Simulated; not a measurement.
The numbers below are computed, except where a source is named.
Cf, 98 electrons, occupied as [Hg] 5f10 6p5 7s2 6f1 (not the ground configuration). Level of theory: scalar-relativistic Kohn-Sham, LDA (Slater exchange, Perdew-Wang correlation), spin-unpolarised, spherical densities, finite nucleus; Fermi nuclear charge, rms radius 5.84 fm (estimated from 0.836 A^(1/3) + 0.57 fm) (a radial shooting solver on a logarithmic mesh with Libxc functionals). Some entries of the table are withheld. Estimate them.

orbital,occ.,eigenvalue (eV),<1/r> (bohr^-1)
1s,2,-135397.7,137.9
2s,2,-25959.30,32.56
2p,6,-21072.62,26.20
3s,2,(1),11.93
3p,6,-5354.345,10.16
3d,10,-4301.653,9.354
4s,2,-1771.259,5.228
4p,6,(2),4.518
4d,10,-935.0675,4.079
4f,14,-524.6114,(3)
5s,2,-410.5712,2.413
5p,6,-271.2629,(4)
5d,10,-135.5850,1.723
6s,2,-65.3721,1.023
6p,5,-32.8540,0.7935
5f,10,-13.1482,1.152
7s,2,-9.2081,(5)
6d,0,-6.9424,0.4682
7p,0,-4.2761,0.2664
6f,1,-0.4298,0.06727

Answer. 
(1) 3s eigenvalue (eV): -6691.250
(2) 4p eigenvalue (eV): -1335.507
(3) 4f <1/r> (bohr^-1): 3.741
(4) 5p <1/r> (bohr^-1): 2.057
(5) 7s <1/r> (bohr^-1): 0.3703

The run behind this needed 0.21 s on one thread (processor not recorded).
